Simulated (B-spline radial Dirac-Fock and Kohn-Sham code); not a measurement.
# Scattering functions of Ra⁸⁺

System: Ra⁸⁺, configuration 1s2 2s2 2p6 3s2 3p6 3d10 4s2 4p6 4d10 4f14 5s2 5p6 5d10 6s2.

Input of the calculation (task.json; shells as n, l, electrons):

```json
{"items": [{
  "Z": 88,
  "q": 8,
  "cfg": [[1, 0, 2], [2, 0, 2], [2, 1, 6], [3, 0, 2], [3, 1, 6], [3, 2, 10], [4, 0, 2], [4, 1, 6], [4, 2, 10], [4, 3, 14], [5, 0, 2], [5, 1, 6], [5, 2, 10], [6, 0, 2]],
  "A": 226,
  "rrms": 5.7211,
  "do": ["scatter"],
  "s": [0.0, 0.06, 0.07, 0.09, 0.11, 0.13, 0.16, 0.19, 0.23, 0.28, 0.34, 0.42, 0.5, 0.61, 0.73, 0.89, 1.07, 1.3, 1.57, 1.9, 2.3, 2.78, 3.36],
  "pz": [0, 0.1, 0.14, 0.21, 0.3, 0.42, 0.61, 0.87, 1.3, 1.8, 2.6, 3.7, 5.3, 7.6, 11.0, 16.0, 22.0, 32.0, 46.0, 66.0, 95.0],
  "hv_scatter": [1000, 5000, 8047.8, 10000, 17479.3, 50000, 200000, 500000]
}]}
```

Command: `python xray_run.py task.json out`

Model: Dirac-Fock orbitals of the configuration average with a finite nucleus. Program: a radial atomic solver. f₀ is the Fourier transform of the spherical electron density, S the Waller-Hartree incoherent function, and s = sin θ/λ.

| s (Å⁻¹) | f₀ | S |
| --- | --- | --- |
| 0 | 80.000 | 0.000 |
| 0.06 | 79.276 | 0.755 |
| 0.07 | 79.019 | 1.014 |
| 0.09 | 78.396 | 1.624 |
| 0.11 | 77.636 | 2.336 |
| 0.13 | 76.752 | 3.122 |
| 0.16 | 75.218 | 4.389 |
| 0.19 | 73.480 | 5.701 |
| 0.23 | 70.928 | 7.442 |
| 0.28 | 67.513 | 9.554 |
| 0.34 | 63.327 | 12.007 |
| 0.42 | 57.955 | 15.221 |
| 0.5 | 53.082 | 18.355 |
| 0.61 | 47.329 | 22.421 |
| 0.73 | 42.177 | 26.529 |
| 0.89 | 36.647 | 31.419 |
| 1.07 | 31.592 | 35.931 |
| 1.3 | 26.280 | 40.505 |
| 1.57 | 21.445 | 44.998 |
| 1.9 | 17.470 | 49.765 |
| 2.3 | 14.672 | 54.722 |
| 2.78 | 12.519 | 59.435 |
| 3.36 | 10.250 | 63.478 |

f₀ starts at the number of electrons, 80, and has fallen to half at s ≈ 0.79 Å⁻¹. The sum of ⟨r²⟩ over the electrons is 27.64 bohr².
